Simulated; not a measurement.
Exchange energies: the exact (Fock) value of the Kohn-Sham orbitals and density-functional approximations, as 100 (|E| - |E exact|)/|E exact|, negative where the magnitude is too small. Species: Rg [Rn] 5f14 6d10 7s1; Mo24+ [Ar]. All-electron calculation, non-relativistic Kohn-Sham, exchange-only PBE, spin-polarised, spherical densities, point nucleus. Program: a radial shooting solver on a logarithmic mesh with Libxc functionals. Every spin shell is full or empty, so the densities are truly spherical. Functionals are evaluated on that one density, not self-consistently.

[
 {"functional": "exact (hartree)", "Rg": "-586.827", "Mo24+": "-86.5303"},
 {"functional": "LDA", "Rg": "-3.29", "Mo24+": "-6.63"},
 {"functional": "PBEsol", "Rg": "-1.59", "Mo24+": "-2.91"},
 {"functional": "RPBE", "Rg": "-0.26", "Mo24+": "-0.01"},
 {"functional": "PW86", "Rg": "-0.52", "Mo24+": "+0.29"},
 {"functional": "OPTX", "Rg": "+2.24", "Mo24+": "+0.61"},
 {"functional": "revTPSS", "Rg": "-0.90", "Mo24+": "-0.64"},
 {"functional": "TASK", "Rg": "-1.62", "Mo24+": "-2.71"},
 {"functional": "MVS", "Rg": "+0.01", "Mo24+": "-0.15"}
]

Run times: of two timed runs behind this, the shorter took 0.13 s of wall time and the longer 0.41 s, on one thread (processor not recorded).
